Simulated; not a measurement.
Tl V, 77 electrons, occupied as [Xe] 4f14 5d9. All-electron calculation, scalar-relativistic Kohn-Sham, B86b exchange with PBE correlation, spin-polarised, spherical densities, finite nucleus; open shells are filled with parallel spins first (spin-orbit coupling, left out, can overturn this in heavy ions); Fermi nuclear charge, rms radius 5.4759 fm. Program: a radial shooting solver on a logarithmic mesh with Libxc functionals.

Local quantities along the radius. ELF = 1/(1 + alpha^2) is the electron localisation function; alpha = (tau - tau_W)/tau_unif compares the Pauli kinetic energy density with that of the uniform gas (summed over spins). tau is taken from the large components.

r (bohr)    ELF    alpha
0.001257  0.999  0.02419
0.001663  0.999  0.02711
0.0022    0.999  0.03163
0.002911  0.999  0.03879
0.003852  0.997  0.05067
0.005097  0.995  0.07160
0.006744  0.988   0.1115
0.008923  0.964   0.1946
0.01181   0.874   0.3805
0.01562   0.623   0.7782
0.02067   0.366    1.315
0.02757   0.377    1.286
0.03648   0.609   0.8020
0.04826   0.742   0.5900
0.06386   0.617   0.7876
0.08449   0.360    1.334
0.1118    0.490    1.021
0.1479    0.712   0.6358
0.1957    0.517   0.9671
0.259     0.299    1.530
0.3426    0.651   0.7329
0.4533    0.679   0.6869
0.5998    0.371    1.302
0.8       0.430    1.152
1.059     0.682   0.6827
1.401     0.572   0.8643
1.853     0.271    1.639
2.452     0.055    4.165
3.244     0.004    16.67
4.293     0.000    134.1

On this mesh the ELF has minima near r = 0.024, 0.084, 0.26, 0.69 bohr, which separate the shells, and maxima near 0.048 (0.74), 0.15 (0.71), 0.40 (0.72), 1.1 (0.68).

Self-consistent cycle (total energy in hartree, residual of the potential): 1: -20197.08936, 3e+01; 2: -20229.74512, 1e+01; 3: -20238.11809, 1e+00; 4: -20238.00506, 1e+00; 5: -20238.13680, 5e-02; 6: -20238.14384, 3e-02; 7: -20238.14392, 2e-02; 8: -20238.14400, 3e-03; 9: -20238.14401, 3e-05; 10: -20238.14401, 2e-05; 11: -20238.14401, 9e-06; 12: -20238.14401, 6e-07; 13: -20238.14401, 5e-08; 14: -20238.14401, 2e-08; 15: -20238.14401, 7e-09.

Time and hardware: the run behind this took 0.36 s (wall time) on one thread (processor not recorded).
